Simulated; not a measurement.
**Energy profile**

The step: Si₂H₄ ([SiH][SiH3]) + CH₄O ([CH3][OH]) → CH₈OSi₂ ([CH3][O][SiH2][SiH3]); bonds formed: Si1–H3; dative contacts that become bonds: Si1–O4; bonds broken: H3–O4 (atoms numbered as in the saddle structure below).

```
12
angstrom
Si -1.4105 -0.4133 0.1958
Si 0.4431 -1.8220 -0.1414
H -1.6761 1.0845 -0.3853
O -0.7775 1.3409 0.4622
C 0.4562 1.7019 -0.1385
H -1.8719 -0.7700 1.5766
H 1.1768 -1.4824 -1.3917
H 1.4264 -1.8324 0.9800
H -0.1053 -3.1996 -0.2880
H 1.2751 1.2282 0.4102
H 0.4996 1.3777 -1.1851
H 0.5641 2.7865 -0.0946
```

Electronic energies by CCSD(T) at an estimated basis limit (MP2 extrapolated from triple and quadruple zeta, plus CCSD(T) − MP2 in triple zeta), on PBE0-D4/def2-TZVP structures; CH₈OSi₂, singlet; no counterpoise correction. Computed with an electronic-structure code (basis: def2-TZVPP and def2-QZVPP); correlated methods freeze the cores. Extrapolation: Hartree–Fock as exp(−7.88 √X), correlation as X^−2.97.

Task: Give the profile in kJ/mol, counted from the separated reactants. (An estimate is asked for; the value comes from the calculation.)

Result: Computed:
| point | kJ/mol |
| --- | --- |
| separated: Si₂H₄ (linked as [SiH][SiH3]; Si1, Si2, H6, H7, H8, H9; singlet) + CH₄O (linked as [CH3][OH]; H3, O4, C5, H10, H11, H12; singlet) | 0.0 |
| start structure | -88.3 |
| saddle | 9.6 |
| end structure | -309.8 |

The T1 diagnostic stays at or below 0.016. The restricted Hartree–Fock reference is unstable towards an unrestricted one at one or more of these structures.

Losses and insertions of silylenes and their heavier kin drive the gas-phase chemistry of silicon and germanium vapour deposition.

For scale, one of the runs: CCSD(T)/def2-TZVPP, 258 basis functions (an equivalent command: `dft run in.yaml --threads 4`). Time: 100 s of wall clock on 4 CPU threads; the host was shared. Peak host memory: 5.6 GiB.
